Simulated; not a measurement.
The numbers below are computed, except where a source is named.
All-electron atom: Xe+ in [Kr] 4d10 5s2 5p5 (the NIST ground configuration). Code: a radial shooting solver on a logarithmic mesh with Libxc functionals. Model: scalar-relativistic Kohn-Sham, BLYP, spin-polarised, spherical densities, finite nucleus; open shells are filled with parallel spins first (spin-orbit coupling, left out, can overturn this in heavy ions); Fermi nuclear charge, rms radius 4.7859 fm.

Normalised radial functions P(r) = r R(r), r in bohr:

| r | 5p down |
|---|---|
| 0.001244 | 0.0007 |
| 0.001901 | 0.0014 |
| 0.002905 | 0.0029 |
| 0.004439 | 0.0061 |
| 0.006838 | 0.0129 |
| 0.01045 | 0.0259 |
| 0.01597 | 0.0499 |
| 0.02459 | 0.0894 |
| 0.03758 | 0.1381 |
| 0.05743 | 0.1664 |
| 0.08775 | 0.1105 |
| 0.1352 | -0.0740 |
| 0.2065 | -0.2409 |
| 0.3156 | -0.0963 |
| 0.4862 | 0.3009 |
| 0.7429 | 0.2739 |
| 1.135 | -0.3309 |
| 1.735 | -0.7581 |
| 2.672 | -0.5822 |
| 4.083 | -0.2119 |
| 6.239 | -0.0309 |

5p down: eigenvalue -16.483 eV, 3 radial nodes at r = 0.117, 0.352, 0.922 bohr, <r> = 2.20 bohr, 90 % of the charge inside 3.27 bohr.

The calculation behind this took 0.22 s on one thread (processor not recorded).
